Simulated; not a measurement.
Results of a calculation; reference values are marked as such.
Species: Hs5+. Configuration: [Rn] 5f14 6d3. Level of theory: scalar-relativistic Kohn-Sham, PBE, spin-unpolarised, spherical densities, finite nucleus; Fermi nuclear charge, rms radius 5.97 fm (estimated from 0.836 A^(1/3) + 0.57 fm) (a radial shooting solver on a logarithmic mesh with Libxc functionals).

Unscreened Slater integrals over Kohn-Sham orbitals (hartree).

| integral | value |
|---|---|
| F0(6d,6d) | 0.53103 |
| F2(6d,6d) | 0.28980 |
| F4(6d,6d) | 0.19683 |
| F0(6d,5f) | 0.65161 |
| F2(6d,5f) | 0.20680 |
| F4(6d,5f) | 0.10594 |
| G1(6d,5f) | 0.078154 |
| G3(6d,5f) | 0.068898 |
| G5(6d,5f) | 0.055194 |
| F0(6d,6p) | 0.59720 |
| F2(6d,6p) | 0.30175 |
| G1(6d,6p) | 0.34138 |
| G3(6d,6p) | 0.21688 |
| F0(6d,6s) | 0.62860 |
| G2(6d,6s) | 0.16535 |
| F0(5f,5f) | 1.1348 |
| F2(5f,5f) | 0.57618 |
| F4(5f,5f) | 0.38260 |
| F6(5f,5f) | 0.28363 |
| F0(5f,6p) | 0.82839 |
| F2(5f,6p) | 0.34220 |
| G2(5f,6p) | 0.17670 |
| G4(5f,6p) | 0.13873 |
| F0(5f,6s) | 0.96817 |
| G3(5f,6s) | 0.26660 |
| F0(6p,6p) | 0.71199 |
| F2(6p,6p) | 0.39234 |
| F0(6p,6s) | 0.77851 |
| G1(6p,6s) | 0.46565 |
| F0(6s,6s) | 0.88063 |

Derived for the open shells (J is the average intra-shell exchange parameter used in DFT+U). 6d: Racah B = F2/49 - 5 F4/441 = 0.003683 hartree, C = 35 F4/441 = 0.01562 hartree, C/B = 4.24, F4/F2 = 0.679, J = (F2 + F4)/14 = 0.03476 hartree.

The run behind this took 0.2 s (wall time) on one thread (processor not recorded).
